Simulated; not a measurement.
All-electron atom: Bk+ in [Rn] 5f9 7s1.

Method: scalar-relativistic Kohn-Sham, PBE, spin-polarised, spherical densities, finite nucleus; open shells are filled with parallel spins first (spin-orbit coupling, left out, can overturn this in heavy ions); Fermi nuclear charge, rms radius 5.82 fm (estimated from 0.836 A^(1/3) + 0.57 fm); hard spherical wall at 6 bohr; computed with a radial shooting solver on a logarithmic mesh with Libxc functionals.

Energy parts (hartree):
| part | energy |
|---|---|
| total | -32047.9871 |
| kinetic | 38540.9246 |
| electron-nucleus | -81892.2519 |
| Hartree | 11823.2079 |
| exchange-correlation | -519.8677 |

Orbitals (lengths in bohr, moments of r in powers of bohr):
[
 {"orbital": "1s up", "occ.": "1", "eigenvalue (hartree)": "-4853.251", "<1/r>": "135.3", "<r^2>": "0.0002247"},
 {"orbital": "1s down", "occ.": "1", "eigenvalue (hartree)": "-4853.251", "<1/r>": "135.3", "<r^2>": "0.0002247"},
 {"orbital": "2s up", "occ.": "1", "eigenvalue (hartree)": "-926.5402", "<1/r>": "31.93", "<r^2>": "0.003332"},
 {"orbital": "2s down", "occ.": "1", "eigenvalue (hartree)": "-926.5394", "<1/r>": "31.93", "<r^2>": "0.003332"},
 {"orbital": "2p up", "occ.": "3", "eigenvalue (hartree)": "-755.0530", "<1/r>": "25.86", "<r^2>": "0.003069"},
 {"orbital": "2p down", "occ.": "3", "eigenvalue (hartree)": "-755.0522", "<1/r>": "25.86", "<r^2>": "0.003069"},
 {"orbital": "3s up", "occ.": "1", "eigenvalue (hartree)": "-238.0299", "<1/r>": "11.71", "<r^2>": "0.02136"},
 {"orbital": "3s down", "occ.": "1", "eigenvalue (hartree)": "-238.0080", "<1/r>": "11.71", "<r^2>": "0.02136"},
 {"orbital": "3p up", "occ.": "3", "eigenvalue (hartree)": "-191.0003", "<1/r>": "10.02", "<r^2>": "0.02340"},
 {"orbital": "3p down", "occ.": "3", "eigenvalue (hartree)": "-190.9772", "<1/r>": "10.02", "<r^2>": "0.02340"},
 {"orbital": "3d up", "occ.": "5", "eigenvalue (hartree)": "-153.3781", "<1/r>": "9.236", "<r^2>": "0.01958"},
 {"orbital": "3d down", "occ.": "5", "eigenvalue (hartree)": "-153.3599", "<1/r>": "9.237", "<r^2>": "0.01958"},
 {"orbital": "4s up", "occ.": "1", "eigenvalue (hartree)": "-62.62092", "<1/r>": "5.128", "<r^2>": "0.09742"},
 {"orbital": "4s down", "occ.": "1", "eigenvalue (hartree)": "-62.60681", "<1/r>": "5.128", "<r^2>": "0.09743"},
 {"orbital": "4p up", "occ.": "3", "eigenvalue (hartree)": "-47.28463", "<1/r>": "4.448", "<r^2>": "0.1153"},
 {"orbital": "4p down", "occ.": "3", "eigenvalue (hartree)": "-47.27294", "<1/r>": "4.448", "<r^2>": "0.1153"},
 {"orbital": "4d up", "occ.": "5", "eigenvalue (hartree)": "-32.96847", "<1/r>": "4.016", "<r^2>": "0.1250"},
 {"orbital": "4d down", "occ.": "5", "eigenvalue (hartree)": "-32.95542", "<1/r>": "4.016", "<r^2>": "0.1250"},
 {"orbital": "4f up", "occ.": "7", "eigenvalue (hartree)": "-18.21994", "<1/r>": "3.677", "<r^2>": "0.1203"},
 {"orbital": "4f down", "occ.": "7", "eigenvalue (hartree)": "-18.19898", "<1/r>": "3.677", "<r^2>": "0.1202"},
 {"orbital": "5s up", "occ.": "1", "eigenvalue (hartree)": "-14.37098", "<1/r>": "2.351", "<r^2>": "0.4048"},
 {"orbital": "5s down", "occ.": "1", "eigenvalue (hartree)": "-14.30321", "<1/r>": "2.357", "<r^2>": "0.4034"},
 {"orbital": "5p up", "occ.": "3", "eigenvalue (hartree)": "-9.51847", "<1/r>": "2.010", "<r^2>": "0.5194"},
 {"orbital": "5p down", "occ.": "3", "eigenvalue (hartree)": "-9.43052", "<1/r>": "2.016", "<r^2>": "0.5172"},
 {"orbital": "5d up", "occ.": "5", "eigenvalue (hartree)": "-4.71408", "<1/r>": "1.682", "<r^2>": "0.7089"},
 {"orbital": "5d down", "occ.": "5", "eigenvalue (hartree)": "-4.60880", "<1/r>": "1.687", "<r^2>": "0.7063"},
 {"orbital": "5f up", "occ.": "7", "eigenvalue (hartree)": "-0.38699", "<1/r>": "1.103", "<r^2>": "1.862"},
 {"orbital": "5f down", "occ.": "2", "eigenvalue (hartree)": "-0.28263", "<1/r>": "1.085", "<r^2>": "1.990"},
 {"orbital": "6s up", "occ.": "1", "eigenvalue (hartree)": "-2.24916", "<1/r>": "0.9981", "<r^2>": "1.969"},
 {"orbital": "6s down", "occ.": "1", "eigenvalue (hartree)": "-2.14910", "<1/r>": "0.9899", "<r^2>": "1.996"},
 {"orbital": "6p up", "occ.": "3", "eigenvalue (hartree)": "-1.11948", "<1/r>": "0.7705", "<r^2>": "3.175"},
 {"orbital": "6p down", "occ.": "3", "eigenvalue (hartree)": "-1.04258", "<1/r>": "0.7602", "<r^2>": "3.246"},
 {"orbital": "6d up", "occ.": "0", "eigenvalue (hartree)": "-0.22630", "<1/r>": "0.4630", "<r^2>": "8.021"},
 {"orbital": "6d down", "occ.": "0", "eigenvalue (hartree)": "-0.17571", "<1/r>": "0.4544", "<r^2>": "8.243"},
 {"orbital": "6f up", "occ.": "0", "eigenvalue (hartree)": "0.24181", "<1/r>": "0.3319", "<r^2>": "14.97"},
 {"orbital": "6f down", "occ.": "0", "eigenvalue (hartree)": "0.28511", "<1/r>": "0.3395", "<r^2>": "14.97"},
 {"orbital": "7s up", "occ.": "1", "eigenvalue (hartree)": "-0.31223", "<1/r>": "0.3849", "<r^2>": "11.07"},
 {"orbital": "7s down", "occ.": "0", "eigenvalue (hartree)": "-0.26554", "<1/r>": "0.3817", "<r^2>": "11.23"},
 {"orbital": "7p up", "occ.": "0", "eigenvalue (hartree)": "-0.08087", "<1/r>": "0.3474", "<r^2>": "13.89"},
 {"orbital": "7p down", "occ.": "0", "eigenvalue (hartree)": "-0.03672", "<1/r>": "0.3466", "<r^2>": "13.98"}
]

The highest occupied level is 5f down at -7.691 eV. The pressure on the wall is 2.48 GPa. Summed over all electrons, <r^2> = 66.53 bohr^2, which gives a Langevin (diamagnetic) susceptibility term of -52.7 x 10^-6 cm^3/mol.

Cost: the run behind this took 0.34 s of wall time on one thread of AMD EPYC 7R43. The host was shared with other jobs.
